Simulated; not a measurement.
Correlation energies from several functionals, in hartree. Species: Ir4+ [Xe] 4f14 5d5; Ne [Ne]; Sb4+ [Kr] 4d10 5s1; Fr+ [Rn]; Lr2+ [Rn] 5f14 7s1. Calculated with a radial shooting solver on a logarithmic mesh with Libxc functionals: non-relativistic Kohn-Sham, PBE, spin-polarised, spherical densities, point nucleus. Every spin shell is full or empty, so the densities are truly spherical. Functionals are evaluated on that one density, not self-consistently.

functional     Ir4+        Ne     Sb4+      Fr+     Lr2+
PW92        -7.7160  -0.74030  -4.6719  -9.0607  -11.006
PZ          -7.7155  -0.73766  -4.6698  -9.0714  -11.020
Chachiyo    -7.6280  -0.72476  -4.6129  -8.9643  -10.897
LYP         -3.9843  -0.38302  -2.4524  -4.6951  -5.6501
P86         -5.0567  -0.38520  -2.9328  -6.0242  -7.4165
PW91        -4.8413  -0.37838  -2.8055  -5.7486  -7.0922
AM05        -7.2723  -0.66533  -4.3580  -8.5491  -10.431
OP (B88)    -3.9052  -0.37738  -2.3927  -4.6090  -5.5729
revTPSS     -4.5354  -0.36123  -2.6194  -5.4037  -6.6707
r2SCAN      -4.5450  -0.34622  -2.5881  -5.4028  -6.7019
Tao-Mo      -4.4014  -0.31120  -2.5065  -5.2433  -6.5138

Timing: 5 timed runs behind this took 0.17 to 0.52 s of wall time each (median 0.41 s), on one thread (processor not recorded).
